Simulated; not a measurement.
Isolated molecules relaxed with PBE0-D4/def2-TZVP; ΔE leaves out vibrations. CBS: MP2 limit from def2 TZ/QZ plus the TZ coupled-cluster correction, frozen cores. This one scheme is used for every species. Functionals use def2-TZVPP. Each species was taken in one conformer, which may not be the lowest. Close contacts that the SMILES don't draw, and that count in the energies: H···B 1.32 Å in `CB[BH][AlH][NH2]`.

`CB[BH][AlH][NH2]` + `C=N` → `C=N[BH][AlH][NH2]` + `BC`  (cleavage of the B–B bond)

```
            species  r2SCANh energy (Eh)
 `CB[BH][AlH][NH2]`           -389.73839
              `C=N`            -94.60274
`C=N[BH][AlH][NH2]`           -418.45674
               `BC`            -65.91117
```

Problem. Work out ΔE.

Solution. ΔE = (-418.45674) + (-65.91117) − (-389.73839) − (-94.60274) = -0.02678 Eh = -0.73 eV. CCSD(T)/CBS gives -0.67 eV.

Problem. What do rigid-rotor, harmonic-oscillator terms from PBE0-D4/def2-TZVP frequencies (298.15 K, 1 bar) make of the CCSD(T)/CBS value? (Estimate.)

Solution. Computed: ΔZPE = -0.06 eV, ΔH = -0.73 eV, ΔS = 4 J/(mol·K), ΔG = -0.74 eV. Modes under 50 cm⁻¹ make the entropy rough.

Largest T1 diagnostic among the species: 0.017.

At CCSD(T), def2-SVP lies −0.26 eV from the extrapolated value and def2-TZVPP −0.03 eV. In def2-TZVPP, CCSD(T) changes the Hartree–Fock value by +0.65 eV (the triples alone add +0.09 eV) and MP2 changes it by +0.73 eV.

Wall times of runs on species here (5 to 13 atoms): PBE0-D4/def2-TZVPP single point (4 runs), 0.8 to 3.3 s each; CCSD(T)/def2-SVP single point (4 runs), 0.6 to 5 s each; CCSD(T)/def2-TZVPP single point (4 runs), 2.5 s to 2.4 min each; PBE0-D4/def2-TZVP vibrational analysis (4 runs), 11 s to 2.9 min each. They ran on 2 to 4 threads of Arm Neoverse V1 (where recorded). Some hosts were shared, and the program was a development build.
